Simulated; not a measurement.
Correlation energies from several functionals, in hartree. Species: Mc [Rn] 5f14 6d10 7s2 7p3; Re [Xe] 4f14 5d5 6s2. All-electron calculation, non-relativistic Kohn-Sham, r2SCAN, spin-polarised, spherical densities, point nucleus; meta-GGA in the generalised Kohn-Sham scheme. Program: a radial shooting solver on a logarithmic mesh with Libxc functionals. Every spin shell is full or empty, so the densities are truly spherical. Functionals are evaluated on that one density, not self-consistently.

| functional | Mc | Re |
|---|---|---|
| PW92 | -12.517 | -7.6665 |
| VWN5 | -12.565 | -7.6988 |
| PZ | -12.534 | -7.6662 |
| Wigner | -6.1781 | -3.9439 |
| PBE | -7.6202 | -4.4760 |
| LYP | -6.3898 | -3.9900 |
| P86 | -8.5179 | -5.0403 |
| TPSS | -7.6123 | -4.4726 |
| SCAN | -7.6641 | -4.5350 |
| r2SCAN | -7.6660 | -4.5516 |
| B95 | -9.5387 | -5.5403 |

Of two timed runs behind this, the shorter took 0.29 s of wall time and the longer 0.3 s, on one thread (processor not recorded).
